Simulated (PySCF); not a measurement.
Mean harmonic wavenumber (cm⁻¹) of eight silicon and germanium compounds: PBE-D3(BJ) beside B3LYP-D3(BJ), computed with PySCF for isolated molecules in the bases named; differences from unrounded values. The eight are the first of their class met in an unordered collection, after screening for sound electronic states; none was chosen by its value. Each level has its own optimised geometry.

```tsv
molecule	basis	B3LYP-D3(BJ)	PBE-D3(BJ)	difference
CH₄F₂OSSi, SMILES S([Si](F)(F)O)C	def2-SVP	1094	1065	-29
C2H6N2OSi, SMILES N[Si@@H]1COC=N1	def2-SVP	1294	…	…
1,3-disilylpropan-2-ylsilane (C3H14Si3), SMILES C([SiH3])C([SiH3])C[SiH3]	def2-SVP	1202	1166	-37
C₂H₁₂N₂Si₂, SMILES C[Si@@H](N[SiH3])CN	def2-SVP	1295	…	…
CH4F2GeO, SMILES C[O][GeH]([F])[F]	def2-SVP	1145	…	…
ClH6NOSi2, SMILES N[SiH2]O[SiH2]Cl	def2-SVP	1102	1071	-32
C3H6N2Si, SMILES C1=NC[SiH2]N=C1	def2-SVP	1273	1232	-41
CH₇ClN₂Si, SMILES C([Si@H](Cl)N)N	def2-SVP	1340	1306	-34
```

**Question.** Complete the blanks. (An estimate is asked for; the answer gives what the named calculation found.)

**Answer.** 
- C₂H₁₂N₂Si₂, SMILES C[Si@@H](N[SiH3])CN, PBE-D3(BJ): 1258
- C₂H₁₂N₂Si₂, SMILES C[Si@@H](N[SiH3])CN, difference: -36
- CH4F2GeO, SMILES C[O][GeH]([F])[F], PBE-D3(BJ): 1111
- CH4F2GeO, SMILES C[O][GeH]([F])[F], difference: -35
- C2H6N2OSi, SMILES N[Si@@H]1COC=N1, PBE-D3(BJ): 1257
- C2H6N2OSi, SMILES N[Si@@H]1COC=N1, difference: -36

PBE-D3(BJ) lies below B3LYP-D3(BJ) in 8 and above it in 0 of the eight; the mean signed difference is -35 and the largest -41 cm⁻¹.
